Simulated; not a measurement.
Results of a calculation; reference values are marked as such.
Ionisation ladder of holmium, from Ho to Ho21+. Each ion is in the ground configuration listed by NIST, and IE = E(next ion) - E(this ion). Level of theory: scalar-relativistic Kohn-Sham, PBE, spin-unpolarised, spherical densities, point nucleus (a radial shooting solver on a logarithmic mesh with Libxc functionals).

species,configuration,"IE, Delta-SCF (eV)",-e(HOMO) (eV),HOMO,"IE, NIST (eV)",kind,error (eV)
Ho,[Xe] 4f11 6s2,6.309,3.145,4f,6.022,exp.,+0.288
Ho+,[Xe] 4f11 6s1,11.810,8.951,6s,11.78,semi-emp.,+0.029
Ho2+,[Xe] 4f11,25.962,17.279,4f,22.79,semi-emp.,+3.172
Ho3+,[Xe] 4f10,45.204,35.090,4f,42.5,semi-emp.,+2.684
Ho4+,[Xe] 4f9,77.962,55.641,4f,-,,-
Ho5+,[Kr] 4d10 4f9 5s2 5p5,93.482,72.592,4f,95,theory,-1.518
Ho6+,[Kr] 4d10 4f9 5s2 5p4,109.50,90.292,4f,112,theory,-2.5
Ho7+,[Kr] 4d10 4f9 5s2 5p3,134.53,108.69,4f,129,theory,+5.5
Ho8+,[Kr] 4d10 4f10 5s2 5p1,134.28,121.42,4f,155,theory,-20.7
Ho9+,[Kr] 4d10 4f9 5s2 5p1,160.10,147.40,4f,173,theory,-12.9
Ho10+,[Kr] 4d10 4f9 5s2,181.84,167.65,4f,197,theory,-15.2
Ho11+,[Kr] 4d10 4f8 5s2,211.26,196.27,4f,229,theory,-17.7
Ho12+,[Kr] 4d10 4f7 5s2,242.24,226.48,4f,263,theory,-20.8
Ho13+,[Kr] 4d10 4f6 5s2,279.83,258.22,4f,284,theory,-4.2
Ho14+,[Kr] 4d10 4f6 5s1,303.46,282.73,4f,305,theory,-1.5
Ho15+,[Kr] 4d10 4f4 5s2,322.41,319.53,5s,340,theory,-17.6
Ho16+,[Kr] 4d10 4f5,360.25,342.37,4f,373,theory,-12.7
Ho17+,[Kr] 4d10 4f4,396.88,378.35,4f,408,theory,-11.1
Ho18+,[Kr] 4d10 4f3,434.79,415.63,4f,441,theory,-6.2
Ho19+,[Kr] 4d10 4f2,473.93,454.17,4f,475,theory,-1.1
Ho20+,[Kr] 4d10 4f1,514.28,493.93,4f,510,theory,+4.3
Ho21+,[Kr] 4d10,720.42,700.10,4d,715,theory,+5.4

Reference values: NIST Atomic Spectra Database (exp. = measured, semi-emp. = semi-empirical, theory = theoretical value adopted there). Errors are taken from the NIST values before rounding. The ionisation energy per charge of the ion left behind rises most, in proportion, at Ho2+ ([Xe] 4f11), from 5.905 to 8.654 eV. Against the entries that are not theoretical the mean signed error is +6.3 % and the largest +13.9 %. Spin polarisation and multiplet splitting are left out, so open shells lie too high by an amount that depends on their filling. Spin-orbit splitting is averaged out at the scalar-relativistic level. Where the value falls from one ion to the next, the NIST configurations are not the lowest of this model.

Beside tabulated values, note that spin-unpolarised runs miss the spin-polarisation part of the exchange energy of open shells. No tabulated value is given for the 4+ ions of Nd, Pm and Eu to Yb, where it belongs to another shell than the one emptied here.

Time and hardware: 23 timed runs behind this needed 0.11 to 0.2 s of wall time each (median 0.14 s), on one thread (processor not recorded).
